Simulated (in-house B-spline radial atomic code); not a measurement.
Ionisation energies along the 35-electron series, configuration 1s2 2s2 2p6 3s2 3p6 3d10 4s2 4p1/2(2) 4p3/2(3), as differences of self-consistent energies. Dirac energy differences include first-order Breit, QED and recoil terms. NIST's values go from ground level to ground level; the uncertainty of those that are theory runs from under 0.1 % in few-electron ions to several per cent in heavy many-electron ones. Computed with a B-spline radial code for spherical atoms: Dirac-Hartree-Fock, jj configuration that fills j = l - 1/2 first, finite nuclei.

For ions that NIST doesn't list, the configuration is carried over from the isoelectronic series.

A number in brackets counts the electrons of a j subshell.

```
  ion              configuration after  ionisation energy (eV)  IE/(q+1)² (eV)  -ε less Coulomb ΔSCF (eV)  Breit and QED recoil part (eV)
Rg76+  [Ar] 3d10 4s2 4p1/2(2) 4p3/2(2)                  6240.3          1.0525                    0.65658                         -8.8628
Cn77+  [Ar] 3d10 4s2 4p1/2(2) 4p3/2(2)                  6395.1          1.0511                    0.65873                         -9.1791
Fl79+  [Ar] 3d10 4s2 4p1/2(2) 4p3/2(2)                  6710.8          1.0486                    0.66301                         -9.8344
Mc80+  [Ar] 3d10 4s2 4p1/2(2) 4p3/2(2)                       ?               ?                          ?                               ?
Lv81+  [Ar] 3d10 4s2 4p1/2(2) 4p3/2(2)                       ?               ?                          ?                               ?
Ts82+  [Ar] 3d10 4s2 4p1/2(2) 4p3/2(2)                  7199.8          1.0451                    0.66939                         -10.874
Og83+  [Ar] 3d10 4s2 4p1/2(2) 4p3/2(2)                  7366.9          1.0441                    0.67149                         -11.237
```

**Question.** Fill in the row of Mc80+.

**Answer.** ionisation energy (eV): 6871.8; IE/(q+1)² (eV): 1.0474; -ε less Coulomb ΔSCF (eV): 0.66515; Breit and QED recoil part (eV): -10.173.

**Question.** Fill in the row of Lv81+.

**Answer.** ionisation energy (eV): 7034.7; IE/(q+1)² (eV): 1.0462; -ε less Coulomb ΔSCF (eV): 0.66727; Breit and QED recoil part (eV): -10.52.

Time and hardware: 14 timed runs behind this took 0.32 to 0.66 s of wall time each (median 0.47 s), on one thread (processor not recorded).
